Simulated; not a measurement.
Results of a calculation; reference values are marked as such.
Fm+, 99 electrons, occupied as [Rn] 5f12 7s1. Code: a radial shooting solver on a logarithmic mesh with Libxc functionals. Model: Dirac Kohn-Sham, PBE, spin-unpolarised, spherical densities, point nucleus; open shells fill j = l - 1/2 first. Some entries of the table are withheld. Estimate them.

orbital  occ.  eigenvalue (hartree)  <r^2> (bohr^2)
1s1/2       2             -5239.489       0.0002039
2s1/2       2             -1011.037        0.002964
2p1/2       2             -976.7897        0.002003
2p3/2       4             -761.5704        0.003160
3s1/2       2             -261.8873         0.01928
3p1/2       2             -246.4491         0.01718
3p3/2       4             -195.7713         0.02321
3d3/2       4             -172.4197         0.01723
3d5/2       6             -162.7039         0.01880
4s1/2       2             -69.96311         0.08791
4p1/2       2                   (1)         0.08686
4p3/2       4                   (2)          0.1126
4d3/2       4             -38.16786          0.1096
4d5/2       6             -35.73096          0.1174
4f5/2       6             -21.31500             (3)
4f7/2       8             -20.63823             (4)
5s1/2       2             -16.21990          0.3595
5p1/2       2             -13.30541          0.3836
5p3/2       4              -9.74592          0.4981
5d3/2       4                   (5)          0.6027
5d5/2       6                   (6)          0.6501
6s1/2       2              -2.44304           1.761
6p1/2       2              -1.58451           2.218
6p3/2       4              -1.04663           3.233
5f5/2       6              -0.46385             (7)
5f7/2       6              -0.39204             (8)
7s1/2       1              -0.35205           13.75

Answer. 
(1) 4p1/2 eigenvalue (hartree): -62.86516
(2) 4p3/2 eigenvalue (hartree): -49.10781
(3) 4f5/2 <r^2> (bohr^2): 0.1062
(4) 4f7/2 <r^2> (bohr^2): 0.1098
(5) 5d3/2 eigenvalue (hartree): -5.54846
(6) 5d5/2 eigenvalue (hartree): -5.02366
(7) 5f5/2 <r^2> (bohr^2): 1.506
(8) 5f7/2 <r^2> (bohr^2): 1.656

The run behind this took 0.2 s of wall time on one thread (processor not recorded).
